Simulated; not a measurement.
RuC4Br2O4⁺, that is cis-RuBr2(CO)4 with one electron fewer. Total charge 1; doublet. Geometry PBE-D4/def2-SVP, that of the neutral singlet; atoms count from 1.

```csv
atom,x (Å),y (Å),z (Å)
Ru1,-0.1027,0.0629,-0.0431
Br2,-0.7424,1.0970,-2.3110
C3,0.2903,-0.6742,1.6671
O4,0.5206,-1.1180,2.7065
Br5,-2.3347,0.7913,1.0102
C6,1.5210,-0.4375,-0.9008
O7,2.5022,-0.7369,-1.4281
C8,0.4838,1.8831,0.4051
O9,0.7654,2.9691,0.6400
C10,-1.1273,-1.4881,-0.6778
O11,-1.7760,-2.3487,-1.0681
```

In the def2 sets Ru takes a core potential; there is no spin–orbit coupling.

Question: Estimate the Mulliken populations from the PBE0/def2-TZVP orbitals of the program.

Answer: 
```csv
atom,charge (e),spin (α − β),d electrons
Ru1,0.16,-0.07,6.71
Br2,0.08,0.53,–
C3,0.12,0.01,–
O4,0.01,0.00,–
Br5,0.09,0.53,–
C6,0.12,0.01,–
O7,0.01,0.00,–
C8,0.17,0.00,–
O9,0.03,0.00,–
C10,0.17,0.00,–
O11,0.03,0.00,–
```
Mulliken values and Mayer orders depend strongly on the basis.

Question: Where does the spin sit?

Answer: Summed by element: Ru -0.07, Br 1.05, C 0.02, O 0.00, of 1 unpaired in all. Largest on single atoms: Br5 0.53, Br2 0.53, Ru1 -0.07.

Question: And the Mayer bond orders between bonded heavy atoms (over 0.3)?

Answer: Ru1–Br2 0.83 (2.57 Å); Ru1–C3 0.99 (1.90 Å); Ru1–Br5 0.83 (2.57 Å); Ru1–C6 0.99 (1.90 Å); Ru1–C8 0.84 (1.96 Å); Ru1–C10 0.84 (1.96 Å); C3–O4 2.40 (1.15 Å); C6–O7 2.40 (1.15 Å); C8–O9 2.45 (1.15 Å); C10–O11 2.45 (1.15 Å). Values over 0.3 also appear between atoms too far apart for a bond (Br2–Br5 0.45 at 3.70 Å); they arise where an orbital or an unpaired electron spreads over both atoms.
